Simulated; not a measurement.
Born–Oppenheimer molecular dynamics of CH4OSi2 (8 atoms, charge 0, multiplicity 1). It starts at the highest image of a converged band. Of that band: Neighbouring images differ by up to 2.2 eV, so the band resolves the path poorly. A vibrational analysis at the climbing image gives one clearly imaginary mode, 1142i cm⁻¹: a first-order saddle point.

The calculation used UKS B3LYP-D4/def2-SVP.

* ensemble: NVE (velocity Verlet)
* time step: 0.5 fs
* steps asked: 200
* starting velocities drawn for: 100 K
* seed: 6986

First frame:

```xyz
8
Properties=species:S:1:pos:R:3
O 0.816 -0.259 2.968
Si 0.930 -1.026 1.631
C 0.669 -0.205 -0.105
Si -0.901 0.266 -0.858
H 1.405 -0.552 -0.847
H -1.944 0.801 0.043
H 0.439 1.157 -0.649
H -1.414 -0.183 -2.183
```

Q: How far do the bonds stretch over the last three quarters of this one trajectory? (Pairs bonded in most of those frames.)

A: 
```csv
bond,mean (Å),spread (Å),shortest,longest
O1–Si2,1.534,0.017,1.51,1.56
C3–Si4,1.744,0.067,1.63,1.86
C3–H5,1.101,0.029,1.04,1.15
C3–H7,1.118,0.059,1.00,1.24
Si4–H6,1.488,0.007,1.48,1.51
Si4–H8,1.496,0.020,1.46,1.53
```

Mean temperature of the second half: 1768 K. The conserved energy stayed within 0.37 meV per atom of its start (net change 0.026 meV per atom), so the integration is sound. The kinetic energy rose, since the run started high on the potential surface and went downhill. It ends in pieces (CH4Si + OSi), so much of that is their flight and rotation, not heat. A run of 0.1 ps of so small a system gives no equilibrium averages. The orbitals were unrestricted but ended closed-shell.

The run took 4.6 min on 2 threads of Intel(R) Xeon(R) 6975P-C (Granite Rapids), with other jobs on the host, peak memory 0.28 GiB.
